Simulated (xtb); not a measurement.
C₃H₁₀N, charge +1, singlet, at a GFN2-xTB geometry.

Here is a job for xtb.
```
$ xtb mol.xyz --gfn 1 --chrg 1 --vipea --json

# file mol.xyz
14

N     -0.00145735    -0.00078979     0.34907080
C     -0.00683148     1.40360564    -0.09889597
C      1.21940542    -0.69518278    -0.09852509
C     -1.21129590    -0.70773025    -0.10870151
H     -0.00247043     1.44135056    -1.18709760
H      0.87339726     1.92496286     0.27271406
H     -0.89547623     1.91583180     0.26530846
H      1.25459564    -0.71020410    -1.18671739
H      1.22922597    -1.72074149     0.26595109
H      2.10574056    -0.18427709     0.27308679
H     -1.23721663    -0.72306702    -1.19714967
H     -2.10593863    -0.20601809     0.25545409
H     -1.21357974    -1.73335144     0.25572399
H     -0.00574458    -0.00311317     1.37596602
```

### Question
What is the computed vertical ionisation energy (with the method's empirical shift) (xtb with GFN1-xTB)?

### Answer
17.60 eV

### Question
Estimate the vertical electron affinity (with the method's empirical shift) that GFN1-xTB returns for this input.

### Answer
1.50 eV
